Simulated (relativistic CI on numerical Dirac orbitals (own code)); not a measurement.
# Energy levels of Bh⁺

These numbers are calculated, not measured: Dirac-Coulomb-Breit CI, separate exchange-only KLI orbitals for each configuration, QED by a radiative potential, valence Slater integrals scaled by 0.85, P86 correlation energy added to each configuration (own radial code, finite nucleus).

Configurations in the expansion (outside the closed core [Rn] 5f14): 6d⁴7s², 6d⁵7s, 6d⁶, 6d⁴7s7p, 6d³7s²7p, 6d⁵7p, 6d⁴7s7d, 6d³7s²6f, 6d³7s²8s, 6d⁴7s8s, 6d³7s²8p, 6d⁵6f, 6d⁵8s. Double excitations out of closed p, d and f shells are left out; levels of such configurations are missing from the list, as are those of other unlisted configurations, and high levels can miss mixing partners.

The lowest level is 6d⁴7s² ⁵D0, with 43 % of that term; Hund's rules for 6d⁴7s² give ⁵D with J = 0, in agreement.

| No. | Configuration | Term | J | E (cm⁻¹) | % | Next component (%) | Landé g | Lifetime (s) |
| --- | --- | --- | --- | --- | --- | --- | --- | --- |
| 1 | 6d⁴7s² | ⁵D | 0 | 0.0 | 43 | 40 ³P |  |  |
| 2 | 6d⁵7s | ⁷S | 3 | 3941.4 | 84 | 13 ⁵P | 1.941 |  |
| 3 | 6d⁴7s² | ⁵D | 1 | 5743.6 | 69 | 19 ³P | 1.499 | 1.62e-01 |
| 4 | 6d⁴7s² | ⁵D | 2 | 9216.0 | 69 | 12 6d⁵7s ⁵D | 1.451 | 5.38e-01 |
| 5 | 6d⁴7s² | ⁵D | 3 | 11457.5 | 57 | 13 6d⁵7s ⁵D | 1.412 | 1.85e+00 |
| 6 | 6d⁴7s² | ⁵D | 4 | 12928.9 | 38 | 26 ³F | 1.313 |  |
| 7 | 6d⁴7s² | ⁵D | 0 | 15620.1 | 37 | 23 ¹S |  | 2.72e-02 |
| 8 | 6d⁵7s | ³D | 3 | 17226.2 | 17 | 11 6d⁴7s² ³D | 1.234 | 1.00e-01 |
| 9 | 6d⁴7s² | ³D | 2 | 17476.0 | 23 | 22 6d⁵7s ³D | 1.141 |  |
| 10 | 6d⁴7s² | ³H | 4 | 19043.7 | 30 | 17 ⁵D | 1.132 | 1.36e-01 |
| 11 | 6d⁴7s² | ³D | 1 | 21311.2 | 34 | 28 ³P | 0.898 | 6.60e-02 |
| 12 | 6d⁴7s² | ³G | 3 | 21993.5 | 47 | 14 ³F | 0.963 | 7.38e-02 |
| 13 | 6d⁴7s² | ³F | 2 | 22540.2 | 40 | 19 6d⁵7s ⁵G | 0.711 | 5.76e-02 |
| 14 | 6d⁴7s² | ³H | 5 | 24225.6 | 34 | 33 ³G | 1.152 | 2.29e-01 |
| 15 | 6d⁵7s | ⁵G | 2 | 24895.6 | 42 | 21 6d⁴7s² ³F | 0.697 |  |
| 16 | 6d⁵7s | ⁵G | 4 | 24969.1 | 25 | 21 6d⁴7s² ³G | 1.101 | 1.14e-01 |
| 17 | 6d⁴7s7p | ⁷F° | 0 | 25692.6 | 50 | 35 ⁵D° |  |  |
| 18 | 6d⁵7s | ⁵D | 1 | 26027.8 | 30 | 27 ⁵P | 1.561 |  |
| 19 | 6d⁵7s | ⁵G | 3 | 26038.5 | 69 | 8 6d⁴7s² ³D | 1.041 | 8.73e-02 |
| 20 | 6d⁵7s | ⁵G | 4 | 26103.6 | 39 | 23 6d⁴7s² ³G | 1.113 | 3.49e-01 |
| 21 | 6d⁵7s | ⁵G | 6 | 26119.7 | 79 | 15 ³H | 1.294 |  |
| 22 | 6d⁵7s | ⁵P | 2 | 26472.2 | 40 | 24 ⁵D | 1.580 |  |
| 23 | 6d⁵7s | ⁵G | 5 | 27107.7 | 71 | 11 6d⁴7s² ³H | 1.230 |  |
| 24 | 6d⁴7s7p | ⁷F° | 1 | 27140.1 | 24 | 18 ⁵D° | 1.666 | 3.57e-07 |
| 25 | 6d⁴7s² | ³F | 3 | 27325.9 | 37 | 15 6d⁵7s ⁵D | 1.228 |  |
| 26 | 6d⁴7s² | ³F | 4 | 27816.3 | 31 | 26 ³H | 1.169 |  |
| 27 | 6d⁴7s² | ³H | 6 | 28591.9 | 59 | 35 ¹I | 1.112 |  |
| 28 | 6d⁴7s7p | ⁷F° | 1 | 28985.3 | 30 | 26 ⁵P° | 2.102 | 6.67e-07 |
| 29 | 6d⁵7s | ⁵D | 0 | 29618.2 | 29 | 24 6d⁴7s² ³P |  |  |
| 30 | 6d⁴7s² | ⁵D | 3 | 29626.4 | 22 | 13 ³D | 1.319 |  |
| 31 | 6d⁵7s | ⁵P | 1 | 30366.7 | 45 | 21 6d⁴7s² ³P | 1.785 |  |
| 32 | 6d⁵7s | ⁵S | 2 | 31169.6 | 39 | 17 ³P | 1.576 |  |
| 33 | 6d⁴7s7p | ⁷F° | 2 | 31260.9 | 34 | 12 ⁵D° | 1.229 | 9.64e-07 |
| 34 | 6d³7s²7p | ⁵G° | 2 | 31782.8 | 33 | 20 6d⁴7s7p ⁷F° | 0.819 |  |
| 35 | 6d⁴7s² | ³H | 5 | 32224.9 | 41 | 22 6d⁵7s ³G | 1.115 |  |
| 36 | 6d⁵7s | ⁵G | 4 | 32626.0 | 21 | 16 ⁵D | 1.245 |  |
| 37 | 6d⁴7s² | ³P | 2 | 33590.1 | 41 | 18 ¹D | 1.301 |  |
| 38 | 6d⁵7s | ⁵D | 0 | 34200.4 | 47 | 16 6d⁴7s² ⁵D |  |  |
| 39 | 6d⁵7s | ⁵P | 3 | 34217.3 | 22 | 22 ⁵D | 1.408 |  |
| 40 | 6d⁴7s² | ⁵D | 4 | 34414.3 | 14 | 14 6d⁵7s ⁵D | 1.197 |  |
| 41 | 6d⁵7s | ⁵D | 1 | 34653.3 | 38 | 17 ⁵P | 1.505 |  |
| 42 | 6d⁴7s7p | ⁵P° | 2 | 34666.8 | 27 | 25 ⁷D° | 1.804 | 1.90e-07 |
| 43 | 6d⁵7s | ⁵P | 2 | 34692.5 | 34 | 18 ⁵D | 1.429 |  |
| 44 | 6d⁴7s7p | ⁷F° | 3 | 34835.0 | 45 | 14 ⁵F° | 1.386 | 5.66e-07 |
| 45 | 6d⁴7s² | ¹F | 3 | 35519.1 | 26 | 14 6d⁵7s ¹F | 1.035 |  |

Energies count from the lowest computed level; ° marks odd parity; lifetimes are radiative, by E1, M1, E2 decay to levels of this space only; some are left blank where a channel outside the calculation adds to the decay or the decay crosses a small, uncertain gap.

The mean weight of the leading LS term, summed over parents, in these 45 levels is 40 %, and that of the leading jj configuration (from the same eigenvectors) 49 %.

For a near-neutral ion this model can misplace configurations by up to about 10,000 cm⁻¹ (more where the count of f electrons changes) and terms by 10 to 25 % of their spread. Rates follow the energies as ν³ (E1, M1) or ν⁵ (E2), so they and the lifetimes can be off by large factors. The fine structure of a lone outer electron comes out too small, for d and f at times inverted, and misplaced configurations move strength between like terms.

LS names give the leading component of a level, which can be under half, so a name can repeat, a term be missing and a line seem to break the LS rules.

Time and hardware: the calculation behind this needed 2.2 s of wall time on one thread of Intel Xeon 6975P-C (Granite Rapids). The host was shared with other jobs, which can slow a run.
